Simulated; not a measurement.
Reaction (substitution at a C–B bond): `CB(C)CS` + `O=CO` → `O=COCS` + `CBC`

Calculated with an electronic-structure code (gas phase, PBE0-D4/def2-TZVP geometries, no zero-point term in ΔE). CCSD(T)/CBS adds triple-zeta CCSD(T) − MP2 to the extrapolated MP2 energy (def2 sets, frozen cores). This one scheme is used for every species. Functionals use def2-TZVPP. One conformer a species, not always the lowest. Close contacts that the SMILES don't draw, and that count in the energies: S···B 2.35 Å in `CB(C)CS`.

```csv
level,ΔE (kcal/mol)
ωB97X-V,21.5
ωB97M-V,23.4
```

Question: What does CCSD(T)/CBS give? (Estimate.)

Answer: Computed: +23.9 kcal/mol. The listed levels differ from it by -2.4, -0.5 kcal/mol.

Largest T1 diagnostic among the species: 0.016.

The D4 term adds +2.3 kcal/mol with B3LYP and +1.2 kcal/mol with PBE0; it sums over pairs of atoms, weighted by their polarisabilities, and B3LYP, whose exchange is more repulsive, gets the larger term. In def2-TZVPP, CCSD(T) changes the Hartree–Fock value by +7.6 kcal/mol (the triples alone add +1.0 kcal/mol) and MP2 changes it by +9.8 kcal/mol.

B3LYP here is the variant with VWN-RPA as its local correlation; programs differ in this.

CCSD(T)/CBS has its own doubt, a few kJ/mol and more with outer-core shells, so smaller differences from it don't rank the levels.

Wall times of runs on species here (5 to 14 atoms): PBE0-D4/def2-TZVPP single point (4 runs), 1.6 to 4 s each; CCSD(T)/def2-TZVPP single point (4 runs), 11 s to 3.3 min each. They ran on 2 to 4 threads of various AMD EPYC and Arm Neoverse processors (where recorded). Some hosts were shared with other jobs. The program was a development build.
